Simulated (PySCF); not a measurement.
# Substituent effects on chemical shifts

Parent skeleton `[OH:1][SiH:2]1[S:3][CH:4]=[CH:5][S:6]1`; one hydrogen on atom 2 is replaced by X. Hydrogens on one atom are averaged.

How the numbers were obtained: shieldings: GIAO PBE0/pcSseg-1, structure optimised with GFN2-xTB, in PySCF 2.14 (no relativistic terms, one averaged value for each set of equivalent atoms, no solvent, one conformer).

Shifts are taken against calculated references (same method and geometry level): H2O for 17O (σ = 336.08 ppm); 29Si (σ = 349.16 ppm) and 13C (σ = 186.93 ppm) and 1H (σ = 31.72 ppm) vs TMS; 33S (σ = 503.73 ppm) vs CS2.

Parent (X = H): O1 72.2, Si2 19.9, S3/S6 -10.4, C4/C5 126.4, H(C4)/H(C5) 6.02 ppm. Effects are Δδ = δ(X) − δ(H), positive for deshielding.

Question: Give Δδ (ppm) for X = vinyl, CH2SiH3, SH, OC2H5, COOH, CH2OCH3, COOCH3, SSiH3, OCHO.

Answer: 
```csv
X,SMILES,O1,Si2,S3/S6,C4/C5,H(C4)/H(C5)
vinyl,C=C[Si]1(O)SC=CS1,+3.1,+2.1,-4.9,-1.2,-0.06
CH2SiH3,O[Si]1(C[SiH3])SC=CS1,+20.8,+21.0,+0.5,-1.6,-0.06
SH,O[Si]1(S)SC=CS1,+15.7,+20.7,+24.8,-2.5,-0.01
OC2H5,CCO[Si]1(O)SC=CS1,+15.9,-15.4,-12.4,-3.5,-0.16
COOH,O=C(O)[Si]1(O)SC=CS1,+1.6,-12.9,+7.4,-2.7,+0.04
CH2OCH3,COC[Si]1(O)SC=CS1,+2.8,+13.0,+6.5,-2.8,-0.03
COOCH3,COC(=O)[Si]1(O)SC=CS1,+2.2,-14.4,+7.1,-3.0,+0.01
SSiH3,O[Si]1(S[SiH3])SC=CS1,+23.3,+18.6,+10.6,-2.1,+0.00
OCHO,O=CO[Si]1(O)SC=CS1,+27.4,+1.1,-6.1,-3.5,-0.02
```

Question: Which position responds most, and to which substituents?

Answer: S3/S6: from -12.4 ppm with OC2H5 to +24.8 ppm with SH.

Experimental scales use liquid or dissolved standards, which lie at an offset from isolated H2O (liquid H2O: subtract about 36 ppm).

Timing: 10 timed runs behind this (PBE0/pcSseg-1 NMR shielding; inputs of 10 to 17 atoms) took 27 to 86 s of wall time each (median 72 s), on one thread of Arm Neoverse N1. The hosts were shared, so the times are rough.
